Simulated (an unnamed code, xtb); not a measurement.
## C3H9AlOS: where a starting geometry ends

The starting geometry of this gas-phase singlet was built from a drawn formula by distance geometry and a force field; its bonds are those of `CO[C@@H](S)[AlH][CH3]`.

```xyz
15

C    -2.6778   -2.3615   -0.5834
C    -0.4953   -1.7302   -0.8246
C     2.9597   -1.8656   -1.0561
Al    1.3162   -2.2164   -0.0213
O    -1.4835   -2.0997    0.1119
S    -0.5091    0.0540   -1.1797
H    -2.5700   -3.2778   -1.1921
H    -3.4802   -2.5196    0.1823
H    -2.9976   -1.4652   -1.2079
H    -0.5493   -2.3115   -1.7501
H    -0.5052    0.4138    0.1826
H     1.3727   -2.8897    1.4130
H     2.6676   -1.4007   -2.0142
H     3.5783   -1.1709   -0.4824
H     3.5072   -2.7740   -1.2439
```

Where would you expect an optimisation with r2SCAN-D4/def2-SVP to take it?

A new bond forms, giving a structure given below by its coordinates. Distances that change by over a tenth: C2–S6 (1.82 → 2.15 Å). Contacts that close: Al4–S6 (3.14 → 2.45 Å).

The energy falls by 0.70 eV over 16 steps:

| step | E − E(last) (eV) |
| --- | --- |
| 1 | 0.698 |
| 3 | 0.356 |
| 4 | 0.306 |
| 6 | 0.152 |
| 8 | 0.034 |
| 9 | 0.011 |
| 11 | 0.002 |
| 13 | 0.001 |
| 14 | 0.000 |
| 16 | 0.000 |

Final geometry (Å):

```xyz
15

C    -2.7583   -2.3674   -0.6987
C    -0.4172   -2.1623   -0.7426
C     2.9132   -1.9277   -1.1483
Al    1.3657   -1.7767    0.0400
O    -1.5014   -2.5543   -0.0597
S    -0.1907   -0.0279   -0.6849
H    -2.7609   -2.8334   -1.6997
H    -3.5211   -2.8380   -0.0655
H    -2.9687   -1.2883   -0.8028
H    -0.5401   -2.2404   -1.8431
H    -0.6428    0.0405    0.5897
H     1.4276   -1.7511    1.6295
H     2.6419   -1.8161   -2.2119
H     3.6770   -1.1633   -0.9246
H     3.4096   -2.9087   -1.0434
```

From the same start GFN2-xTB ends elsewhere, differing in Al4–O5 (1.85 against 2.97 Å here), Al4–S6 (3.39 against 2.45 Å here).

No frequencies were run, so the end isn't proven a minimum. Run with the unnamed code, 120 s on 2 threads of Intel(R) Xeon(R) Processor @ 2.50GHz (Skylake/Cascade Lake), on a shared host.
